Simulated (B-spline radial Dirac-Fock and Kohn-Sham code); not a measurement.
## Auger decay of the 2p3/2 hole in Lr

System: atomic lawrencium, configuration 1s2 2s2 2p6 3s2 3p6 3d10 4s2 4p6 4d10 4f14 5s2 5p6 5d10 5f14 6s2 6p6 7s2 7p1.

Input file task.json (cfg lists n, l and occupation; rrms is the nuclear radius in fm):

```json
{"items": [{
  "Z": 103,
  "q": 0,
  "cfg": [[1, 0, 2], [2, 0, 2], [2, 1, 6], [3, 0, 2], [3, 1, 6], [3, 2, 10], [4, 0, 2], [4, 1, 6], [4, 2, 10], [4, 3, 14], [5, 0, 2], [5, 1, 6], [5, 2, 10], [5, 3, 14], [6, 0, 2], [6, 1, 6], [7, 0, 2], [7, 1, 1]],
  "A": 266,
  "rrms": 5.9465,
  "do": ["binding", "quiet", "decay"],
  "holes": ["K", "L1", "L2", "L3", "M1", "M2", "M3", "M4", "M5", "N1", "N2", "N3", "N4", "N5", "N6", "N7"]
}]}
```

Command: `python xray_run.py task.json out`

These are calculated numbers from a radial atomic solver; the model is one-electron (LDA, Dirac) transition rates at Dirac-Fock energies. Kinetic energies are configuration averages from the vacuum level; the two-hole energies are estimated from single-hole states.

```
transition  kinetic energy (eV)  width (meV)  share (%)
   L3-M1M3               8461.0          170        3.2
   L3-M2M3               8898.7          292        5.6
   L3-M1M5               9433.7         76.9        1.5
   L3-M2M5               9878.4         82.8        1.6
   L3-M3M3              10517.1          299        5.7
   L3-M3M4              11200.8          344        6.6
   L3-M3M5              11508.2          407        7.8
   L3-M4M5              12179.3          885       16.9
   L3-M5M5              12483.4          537       10.3
   L3-M3N3              14908.7          131        2.5
   L3-M3N4              15236.3         84.2        1.6
   L3-M3N5              15316.4         98.2        1.9
   L3-M5N3              15897.6         74.2        1.4
   L3-M4N5              16006.3          151        2.9
   L3-M5N4              16225.8          183        3.5
   L3-M5N5              16307.1          212        4.1
```

The listed channels hold 77 % of the non-radiative rate. Summed by principal shells, of 5.23 eV in all: LMM 60.9 %, LMN 28.0 %, LMO 6.2 %, LNN 2.9 %, LNO 1.3 %, LMP 0.4 %.
